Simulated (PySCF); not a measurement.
Job file and geometry (Å, from GFN2-xTB) of an NMR shielding run on `C1CB([AsH2])CC1`, C4H10AsB, GIAO PBE0/pcSseg-1 NMR shielding, non-relativistic, gas phase in PySCF 2.14.0, density-fitted response routines; density fitting, a coarse starting grid and PySCF grid level 2 are the driver's defaults:

```
$ OMP_NUM_THREADS=1 python probes_run.py task.json out

{"job": {"kind": "nmr", "xc": "PBE0", "basis": "pcSseg-1"}, "charge": 0, "multiplicity": 1}
As     2.892093     0.448544    -0.033164
B      0.915871     0.142276    -0.029162
C      0.166128    -1.225543     0.213390
C     -1.255905    -1.000075    -0.327247
C     -1.531864     0.486249    -0.094182
C     -0.201927     1.189957    -0.410911
H      3.145532    -0.393133     1.184692
H      2.814927     1.680897     0.821221
H      0.630535    -2.119167    -0.211648
H      0.113270    -1.401420     1.294535
H     -1.999637    -1.637469     0.152646
H     -1.271874    -1.209045    -1.399523
H     -2.361152     0.852325    -0.700341
H     -1.783731     0.648137     0.956354
H     -0.137834     2.172474     0.062681
H     -0.142029     1.373939    -1.490752
```

**Question.** Write the output of this run.

**Answer.** 
```
coarse grid: 57952 points
cycle   1  E = -2418.3470896000  dE = -2.665e-01  |g| = 7.791e-01  |ddm| = 3.608e+00
cycle   2  E = -2418.3243450986  dE =  2.274e-02  |g| = 6.919e-01  |ddm| = 9.490e-01
cycle   3  E = -2418.4026177832  dE = -7.827e-02  |g| = 1.462e-01  |ddm| = 7.137e-01
cycle   4  E = -2418.4080897898  dE = -5.472e-03  |g| = 2.777e-02  |ddm| = 1.851e-01
cycle   5  E = -2418.4082754378  dE = -1.856e-04  |g| = 6.389e-03  |ddm| = 3.508e-02
cycle   6  E = -2418.4082880479  dE = -1.261e-05  |g| = 1.443e-03  |ddm| = 9.033e-03
cycle   7  E = -2418.4082885816  dE = -5.337e-07  |g| = 4.193e-04  |ddm| = 1.756e-03
final grid: 122840 points
cycle   8  E = -2418.4083233770  dE = -5.666e-08  |g| = 4.449e-04  |ddm| = 2.600e-03
cycle   9  E = -2418.4083233637  dE =  1.333e-08  |g| = 5.187e-04  |ddm| = 8.645e-04
cycle  10  E = -2418.4083234179  dE = -5.422e-08  |g| = 2.924e-05  |ddm| = 4.653e-04
cycle  11  E = -2418.4083234182  dE = -2.397e-10  |g| = 6.351e-06  |ddm| = 3.987e-05
converged SCF energy = -2418.4083234182

GIAO shielding tensors (ppm)
atom      isotropic    diamagn.    paramagn.     s11        s22        s33       span
  0 As    1855.003    2877.790   -1022.787   1761.354   1790.796   2012.858    251.505
  1 B       -9.982     186.391    -196.373    -87.514    -51.111    108.678    196.192
  2 C      148.117     252.113    -103.996    130.212    146.164    167.975     37.762
  3 C      154.845     247.905     -93.060    128.661    163.279    172.597     43.936
  4 C      155.183     247.805     -92.621    129.407    163.281    172.861     43.454
  5 C      148.455     252.186    -103.731    134.967    144.883    165.516     30.549
  6 H       28.925      29.209      -0.284     21.491     24.833     40.452     18.961
  7 H       28.906      29.175      -0.269     21.375     24.651     40.692     19.317
  8 H       29.377      30.641      -1.264     24.586     29.752     33.794      9.208
  9 H       30.413      30.946      -0.533     25.048     29.973     36.217     11.169
 10 H       29.567      30.081      -0.514     24.495     27.655     36.552     12.057
 11 H       30.325      30.954      -0.629     25.597     28.679     36.698     11.100
 12 H       29.586      30.088      -0.501     24.462     27.675     36.622     12.160
 13 H       30.194      31.190      -0.996     25.512     28.613     36.457     10.944
 14 H       29.504      30.878      -1.374     24.546     29.739     34.228      9.682
 15 H       30.365      30.489      -0.125     24.941     30.137     36.016     11.075
```

Relativistic effects, spin–orbit coupling among them, are left out; they matter for As and for the light atoms bonded to it.

Size and cost of the density-fitted run: 176 basis functions, 27 s wall time on 1 thread of an Arm Neoverse V1, shared host; peak memory 0.75 GiB.
